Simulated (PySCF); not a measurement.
CH3ClMgS. Atoms are numbered in the order given.

```xyz
7

Mg     0.2155    -0.4989     0.0000
Cl    -0.1822    -2.6659     0.0000
S      0.6674     1.7549     0.0000
C     -1.0187     2.5195     0.0000
H     -1.5929     2.2522     0.8983
H     -0.8691     3.6080     0.0000
H     -1.5929     2.2522    -0.8983
```
Charge 0, spin multiplicity 1.

Coordinates come from a B3LYP-D3(BJ)/def2-SVP optimisation. Other conformers were not sampled.

Computed with B3LYP/def2-TZVPD in PySCF.

Mulliken values depend strongly on the basis, most of all with diffuse functions as here. Atomic charges (e):

```tsv
atom	meta-Löwdin	IAO	Mulliken
Mg1	1.42	[?]	0.69
Cl2	-0.77	[?]	-0.45
S3	-0.64	-0.67	-0.36
C4	-0.37	[?]	-0.62
H5	0.12	0.15	0.27
H6	0.13	0.16	0.21
H7	0.12	0.15	0.27
```

Question: Some entries are withheld; supply them. (Estimate from the structure and the level; the computed values follow.)

Answer: 
- Mg1, IAO: 1.50
- Cl2, IAO: -0.81
- C4, IAO: -0.48
